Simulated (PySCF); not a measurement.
Predicted spectroscopic data

All values are calculated (PySCF): geometry: GFN2-xTB, shielding tensors at PBE0/pcSseg-1 (GIAO). No solvent model, no relativistic terms, a single conformation, rapidly exchanging positions averaged.

Scale: 1H (31.72 ppm), 13C (186.93 ppm) against TMS (reference shieldings calculated alike). Splittings of carbon signals by F and P are missing where no couplings were computed. Where no couplings were computed, multiplicities follow the n + 1 count of equivalent neighbours, and m marks all less simple cases (inequivalent or close neighbours, rings, F or P nearby). Shifts are as computed. Against solution values, carbons near 30 ppm lie about +3 ppm off and those near 130 ppm about +5 ppm. Of 1211 compounds with measured shifts, 218 miss one by over three times the rms of a fit or turn the order of signals round; such compounds aren't used in these exercises. OH and NH positions are gas-phase values without hydrogen bonding to other molecules.

**1.** `Cc1pcc(F)cp1`, C5H5FP2. 1H NMR (500 MHz, computed): δ 8.79 (m, 2H), 3.39 (m, 3H). 13C{1H} NMR (computed): δ 211.7 (C), 170.5 (C), 148.5 (CH), 29.7 (CH3).

**2.** SMILES CC#C[P@](=O)(O)C(F)(F)F, C4H4F3O2P. 1H NMR (500 MHz, computed): δ 3.21 (br s, 1H), 2.25 (s, 3H). 13C{1H} NMR (computed): δ 129.4, 110.8, 76.1, 5.1.

**3.** `O=C(C(=C)F)CC`, C5H7FO. 1H NMR (500 MHz, computed): δ 6.04 (m, 1H), 5.30 (m, 1H), 2.68 (q, 2H), 1.16 (t, 3H). 13C{1H} NMR (computed): δ 201.1, 171.2, 106.9, 36.7, 8.8.

Cost: 3 timed runs behind this (PBE0/pcSseg-1 NMR shielding; inputs of 13 to 14 atoms) took 16 to 36 s of wall time each, on one thread of various Arm Neoverse and Intel Xeon processors. The hosts were shared, so the times are rough.
